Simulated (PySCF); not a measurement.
An unknown gives this computed stick spectrum. Theory: PySCF, TDDFT wB97X-D/def2-SVPD, vertical, gas phase, core orbitals frozen in the response. Geometries: GFN2-xTB, one conformer each.

| state | λ (nm) | f |
| --- | --- | --- |
| S1 | 273.7 | 0.044 |
| S2 | 189.5 | 0.0007 |
| S3 | 185.4 | 0.041 |
| S4 | 179.6 | 0.0006 |
| S5 | 170.2 | 0.0002 |
| S6 | 161.0 | 0.058 |
| S7 | 159.9 | 0.0038 |
| S8 | 158.0 | 0.0099 |

Triplets computed (Tamm–Dancoff): 2.76, 5.04, 6.22 eV.

Problem. Which candidate is it? All have the formula C6H7F.
A. `C1=C(F)[C@@H]1C(=C)C`
B. `CC1(F)C=CC=C1`
C. `C#C/C(F)=C\CC`

Solution. B. Its S1, at 4.53 eV, is the lowest among the candidates; the nearest of the others has S1 at 5.68 eV. S1 is HOMO→LUMO (98%). Löwdin shares by element: HOMO carbon 86% or more; LUMO carbon 74% or more (atoms not listed hold the other 26%). At the same level the other candidates give, for their lowest levels:
- `C=C(C)[C@@H]1C=C1F`: 196 nm (f 0.010); 191 nm (f 0.025); 187 nm (f 0.182); 177 nm (f 0.100); 176 nm (f 0.023); T1 4.26 eV; HOMO -8.80, LUMO 1.86 eV
- `C#C/C(F)=C\CC`: 218 nm (f 0.089); 217 nm (f 0.241); 204 nm (f 0.000); 173 nm (f 0.082); 172 nm (f 0.151); T1 3.56 eV; HOMO -8.82, LUMO 0.82 eV

Cost: 3 timed runs behind this (TDDFT wB97X-D/def2-SVPD; inputs of 14 atoms) needed 34 to 58 s of wall time each, on one thread of various Arm Neoverse processors. The hosts were shared, so the times are rough.
